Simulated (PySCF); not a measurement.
CH5NZn. Atoms are numbered in the order given.

```xyz
8

Zn    -0.0104    -0.0250     0.0127
C     -0.3720     1.4649    -1.1668
H     -1.2431     2.0543    -0.8134
H     -0.6003     1.1158    -2.1950
H      0.4979     2.1510    -1.2284
N      0.4946    -1.3719     1.1559
H      0.4889    -2.3152     0.7456
H     -0.0623    -1.4418     2.0180
```
Charge 0, spin multiplicity 1.

The structure is a stationary point at PBE-D3(BJ)/def2-SVP. The values are those of a single conformer.

These are PySCF with PBE/def2-TZVPD values and carry that method's errors.

Mulliken values depend strongly on the basis, most of all with diffuse functions as here. ESP charges are fitted to the potential on shells at 1.4 to 2.0 van der Waals radii. Atomic charges (e):

| atom | IAO | ESP fit | Mulliken | meta-Löwdin |
|---|---|---|---|---|
| Zn1 | ___ | 0.67 | 0.02 | 1.06 |
| C2 | -0.97 | -0.79 | -0.30 | -0.83 |
| H3 | ___ | 0.15 | 0.11 | 0.12 |
| H4 | ___ | 0.15 | 0.11 | 0.12 |
| H5 | ___ | 0.19 | 0.11 | 0.12 |
| N6 | ___ | -0.88 | -0.43 | -0.98 |
| H7 | 0.25 | 0.26 | 0.19 | 0.20 |
| H8 | 0.25 | 0.25 | 0.19 | 0.20 |

Task: Some entries are withheld; supply them. (Estimate from the structure and the level; the computed values follow.)

Result: 
- Zn1, IAO: 1.19
- H3, IAO: 0.15
- H4, IAO: 0.15
- H5, IAO: 0.15
- N6, IAO: -1.16
